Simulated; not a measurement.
Reaction (formal exchange of groups at a C–C bond): `CC(C)(C)N` + `CC[Se][SiH3]` → `CC[Se][SiH2]C` + `CC(C)N`

Calculated with an electronic-structure code (gas phase, PBE0-D4/def2-TZVP geometries, no zero-point term in ΔE). CBS: MP2 limit from def2 TZ/QZ plus the TZ coupled-cluster correction, frozen cores. DFT in def2-TZVPP. B3LYP here is the variant with VWN-RPA as its local correlation; programs differ in this. For Se outer-core shells are correlated without core-valence functions, which leaves a few kJ/mol of doubt a bond. Scalar relativity is left out up to krypton. One conformer a species, not always the lowest.

Task: Is it downhill or uphill in electronic energy at CCSD(T)/CBS, and by how much? (Estimate.)

Result: Computed: Downhill: ΔE = -0.35 eV.

Task: What do these levels give: r2SCAN, B3LYP, MP2/def2-TZVPP, SCS-MP2/def2-TZVPP, MP2/def2-QZVPP, MP2/CBS(def2)? (An estimate is asked.)

Result: The calculation gave: r2SCAN -0.39, B3LYP -0.42, MP2/def2-TZVPP -0.33, SCS-MP2/def2-TZVPP -0.32, MP2/def2-QZVPP -0.35, MP2/CBS(def2) -0.36 eV.

Largest T1 diagnostic among the species: 0.009.

In def2-TZVPP, CCSD(T) changes the Hartree–Fock value by +0.05 eV (the triples alone add +0.01 eV) and MP2 changes it by +0.04 eV.

Wall times of runs on species here: PBE0-D4/def2-TZVP vibrational analysis (3 runs), 1.7 to 5.1 min each. They ran on 4 threads of Arm Neoverse V1 or Arm Neoverse V2 (where recorded). Some shared hosts; development build.
